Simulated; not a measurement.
Reaction (redistribution): `BCBS` + `CBOC` → `BCB` + `COB(C)S`

Program: an electronic-structure code. Geometries: PBE0-D4/def2-TZVP. ΔE: electronic, gas phase. CCSD(T)/CBS adds triple-zeta CCSD(T) − MP2 to the extrapolated MP2 energy (def2 sets, frozen cores). Functionals use def2-TZVPP. HSE06 is defined as in plane-wave codes. One conformer a species, not always the lowest.

Problem. Is it downhill or uphill in electronic energy at CCSD(T)/CBS, and by how much? (Best estimate.)

Solution. The program gave: Uphill: ΔE = +26.2 kJ/mol.

Problem. What do these levels give: BLYP-D4, PBE0-D4, HSE06-D4, B2PLYP, PBE-QIDH, BLYP, r2SCAN0, HSE06, BHLYP, LC-ωPBE, SCS-MP2/def2-TZVPP, HF/def2-QZVPP? (Estimate.)

Solution. The calculation gave: BLYP-D4 30.6, PBE0-D4 28.7, HSE06-D4 29.0, B2PLYP 30.1, PBE-QIDH 27.2, BLYP 35.5, r2SCAN0 26.9, HSE06 30.7, BHLYP 28.6, LC-ωPBE 27.3, SCS-MP2/def2-TZVPP 26.5, HF/def2-QZVPP 24.1 kJ/mol.

Largest T1 diagnostic among the species: 0.014.

The D4 term adds −3.6 kJ/mol with B3LYP and −1.8 kJ/mol with PBE0; it sums over pairs of atoms, weighted by their polarisabilities, and B3LYP, whose exchange is more repulsive, gets the larger term. From BLYP to BHLYP (50 % exact exchange), in def2-TZVPP and without D4, ΔE moves by −7.0 kJ/mol.

B3LYP here is the variant with VWN-RPA as its local correlation; programs differ in this.

Wall times of runs on species here (9 to 12 atoms): LC-wPBE/def2-TZVPP single point (3 runs), 1.9 to 12 s each; PBE0-D4/def2-TZVP vibrational analysis (4 runs), 60 s to 5.5 min each. They ran on 2 to 4 threads of various AMD EPYC, Arm Neoverse and Intel Xeon processors (where recorded). Some hosts were shared, so the times are rough. The program was a development build.
